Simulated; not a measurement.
Fm IV, 97 electrons, occupied as [Rn] 5f11 (the NIST ground configuration).

Method: scalar-relativistic Kohn-Sham, BP86, spin-polarised, spherical densities, point nucleus; open shells are filled with parallel spins first (spin-orbit coupling, left out, can overturn this in heavy ions); computed with a radial shooting solver on a logarithmic mesh with Libxc functionals.

Energy parts (eV):
| part | energy |
|---|---|
| total | -945192.44 |
| kinetic | 1161727.91 |
| electron-nucleus | -2436286.00 |
| Hartree | 344418.07 |
| exchange-correlation | -15052.42 |

Orbitals (lengths in bohr, moments of r in powers of bohr; <r^-3> diverges for s and p1/2; r(90%) holds 90 % of the orbital's charge):
orbital  occ.  eigenvalue (eV)  <r^-3>   <1/r>      <r^2>  r(90%)
1s up       1        -143038.6       -   145.0  0.0002038  0.0224
1s down     1        -143038.6       -   145.0  0.0002038  0.0224
2s up       1        -27662.22       -   34.17   0.003013  0.0788
2s down     1        -27662.20       -   34.17   0.003013  0.0788
2p up       3        -22177.08   68460   26.91   0.002844  0.0789
2p down     3        -22177.06   68460   26.91   0.002844  0.0789
3s up       1        -7186.785       -   12.46    0.01936   0.191
3s down     1        -7186.348       -   12.46    0.01936   0.191
3p up       3        -5695.046   17170   10.45    0.02161   0.204
3p down     3        -5694.578   17170   10.46    0.02161   0.204
3d up       5        -4577.715    1750   9.593    0.01815   0.193
3d down     5        -4577.344    1750   9.593    0.01814   0.193
4s up       1        -1938.606       -   5.455    0.08780   0.399
4s down     1        -1938.328       -   5.454    0.08781   0.399
4p up       3        -1453.850    4718   4.666     0.1054   0.439
4p down     3        -1453.622    4717   4.666     0.1054   0.439
4d up       5        -1028.196   445.4   4.208     0.1139   0.464
4d down     5        -1027.940   445.4   4.208     0.1139   0.464
4f up       7        -597.8708   102.8   3.869     0.1078   0.467
4f down     7        -597.4576   102.7   3.869     0.1077   0.467
5s up       1        -469.1492       -   2.522     0.3581   0.797
5s down     1        -467.8684       -   2.526     0.3574   0.796
5p up       3        -314.0210    1217   2.136     0.4642   0.913
5p down     3        -312.3895    1222   2.139     0.4632   0.912
5d up       5        -168.2972   96.70   1.796     0.6251    1.08
5d down     5        -166.4308   97.05   1.798     0.6244    1.08
5f up       7         -35.7362   12.10   1.254      1.344    1.67
5f down     4         -33.9656   11.96   1.246      1.378    1.70
6s up       1         -90.3806       -   1.078      1.700    1.75
6s down     1         -88.8291       -   1.072      1.715    1.76
6p up       3         -53.6842   193.2  0.8365      2.671    2.22
6p down     3         -52.6071   188.5  0.8291      2.712    2.24
6d up       0         -23.7135   8.121  0.5535      5.855    3.36
6d down     0         -23.2363   7.757  0.5451      6.018    3.41
7s up       0         -24.4182       -  0.4383      9.311    4.11
7s down     0         -24.1486       -  0.4348      9.458    4.14

The highest occupied level is 5f down at -33.966 eV. Spin moment in Bohr magnetons: 3. The density falls to 0.001 e/bohr^3 at r = 3.29 bohr.

Cost: the run behind this took 0.59 s of wall time on one thread (processor not recorded).
